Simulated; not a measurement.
Reactions of `BN(C)CN`.

Computed with an electronic-structure code on PBE0-D4/def2-TZVP structures; ΔE is electronic, products minus reactants. CBS: MP2 limit from def2 TZ/QZ plus the TZ coupled-cluster correction, frozen cores. No spin–orbit coupling; open shells (•) take unrestricted orbitals. For Se outer-core shells are correlated without core-valence functions, which leaves a few kJ/mol of doubt a bond. Scalar relativity is left out up to krypton. Each species was taken in one conformer, which may not be the lowest.

```csv
reaction,HF/CBS(def2) (eV),CCSD(T)/CBS(def2) (eV)
`BN(C)CN` + `C=C=CN` → `BNC=C=C` + `CNCN`,-0.10,0.03
`BN(C)CN` + `C[SeH]` → `B[Se]C` + `CNCN`,0.59,0.57
`BN(C)CN` → `[CH2]N`• + `B[N]C`•,2.64,4.03
`BN(C)CN` → `CN(C)BN`,-1.55,-1.48
`BN(C)CN` → `BNCCN`,-0.30,-0.24
```

Largest T1 diagnostic: 0.024, for `B[N]C`•.

Wall-clock times of runs on species here: PBE0-D4/def2-TZVP vibrational analysis (8 runs), 26 s to 3.3 min each. They ran on 2 to 4 threads of Arm Neoverse V1 or Arm Neoverse V2 (where recorded). Some shared hosts; development build.
